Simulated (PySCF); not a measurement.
**Telling isomers of C4H8O4Si apart by NMR**

Computed data (PySCF 2.14.0 with density-fitted response routines): structure optimised with GFN2-xTB, shieldings: GIAO PBE0/pcSseg-1. Non-relativistic Hamiltonian, one computed conformer, averaged over atoms made equivalent by symmetry, fast rotation or ring inversion, in vacuum.

References, each an isolated molecule treated in the same way: ¹H, ¹³C against TMS. Where no couplings were computed, multiplicities follow the n + 1 count of equivalent neighbours, and m marks all less simple cases (inequivalent or close neighbours, rings, F or P nearby). Shifts are as computed. Against solution values, carbons near 30 ppm lie about +3 ppm off and those near 130 ppm about +5 ppm. Of 1211 compounds with measured shifts, 218 miss one by over three times the rms of a fit or turn the order of signals round; such compounds aren't used in these exercises.

(1) Tabulate the signals of `CCOC(=O)C(=O)O[SiH3]`, `COC(=O)[SiH2]OC(C)=O` and their relative energies.

(2) What is the quickest way to tell CCOC(=O)C(=O)O[SiH3] from COC(=O)[SiH2]OC(C)=O?

Answers

(1) 
```json
{"SMILES": "CCOC(=O)C(=O)O[SiH3]", "carbon types": "2×C 1×CH2 1×CH3", "δC": "164.0, 163.1, 65.3, 16.0", "δH": "4.95 (s, 3H), 4.58 (q, 2H), 1.37 (t, 3H)", "E rel. (kcal/mol)": "9.3"}
{"SMILES": "COC(=O)[SiH2]OC(C)=O", "carbon types": "2×C 2×CH3", "δC": "187.1, 176.5, 52.9, 23.7", "δH": "4.92 (s, 2H), 3.98 (s, 3H), 2.21 (s, 3H)", "E rel. (kcal/mol)": "0.0"}
```

Energies are electronic energies at PBE0/pcSseg-1 on these geometries, without zero-point or thermal terms, each for the one conformer computed, which needn't be the lowest.

(2) Both give the same number of carbon signals, but DEPT or the intensities differ. The first has an sp3 CH2 bonded to O at 65.3 ppm, the second a methyl carbon bonded to O (CH3) at 52.9 ppm. Their most deshielded carbons lie at 164.0 and 187.1 ppm.

Timing: of two timed runs behind this (PBE0/pcSseg-1 NMR shielding; inputs of 17 atoms), the shorter took 57 s of wall time and the longer 2.2 min, on one thread of Arm Neoverse N1 (where recorded). Some hosts were shared, so the times are rough.
